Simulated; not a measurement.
Reactions of C$_{3}$H$_{7}$GeN (`CC#[C][GeH2][NH2]`).

Isolated molecules relaxed with PBE0-D4/def2-TZVP; ΔE leaves out vibrations. CCSD(T)/CBS is the MP2 limit (def2-TZVPP, def2-QZVPP) plus CCSD(T) − MP2 in def2-TZVPP, frozen cores. This one scheme is used for every species. Functionals use def2-TZVPP. For Ge outer-core shells are correlated without core-valence functions, which leaves a few kJ/mol of doubt a bond. Scalar relativity is left out up to krypton. Each species was taken in one conformer, which may not be the lowest.

| reaction | ωB97M-V (kJ/mol) |
| --- | --- |
| `CC#[C][GeH2][NH2]` → `N=C1C[CH]1[GeH3]` | 94 |
| `CC#[C][GeH2][NH2]` + `N[SiH](O)F` → `[NH2][GeH2][O][SiH](N)F` + `C#CC` | -41 |
| `CC#[C][GeH2][NH2]` + `N[SiH](N)F` → `[NH2][GeH2][NH][SiH](N)F` + `C#CC` | -7 |
| `CC#[C][GeH2][NH2]` + `[NH2][GeH2][OH]` → `[NH2][GeH2][O][GeH2][NH2]` + `C#CC` | -41 |
| `CC#[C][GeH2][NH2]` + `FCS` → `[NH2][GeH2][S]CF` + `C#CC` | -36 |
| `CC#[C][GeH2][NH2]` + H₂ → `CC#[C][GeH3]` + NH₃ | -18 |
| `CC#[C][GeH2][NH2]` + `NBOCF` → `CNBOCF` + `C#[C][GeH2][NH2]` | 64 |
| `CC#[C][GeH2][NH2]` → `C=[C]1[CH2][GeH]1[NH2]` | 75 |
| `CC#[C][GeH2][NH2]` → `C#CC` + `[NH2][GeH]` | 96 |
| `CC#[C][GeH2][NH2]` + `C=N` → `C=[N][GeH2][NH2]` + `C#CC` | 13 |

(1) Give the CCSD(T)/CBS values in the same order. (Estimate.)

Largest T1 diagnostic: 0.015, for `[NH2][GeH]`.

## Answers

(1) Computed: 108, -37, -7, -39, -34, -16, 61, 74, 105, 14 kJ/mol.

Wall times of runs on species here (2 to 14 atoms): PBE0-D4/def2-TZVPP single point (21 runs), 0.05 to 9.5 s each on 2 to 4 threads, plus one NVIDIA H100 GPU for 3 of the runs; PBE0-D4/def2-TZVP vibrational analysis (10 runs), 0.15 s to 2.3 min each on 2 to 4 threads. They ran on various AMD EPYC, Arm Neoverse and Intel Xeon processors (where recorded). Some hosts and some GPUs were shared, and the program was a development build.
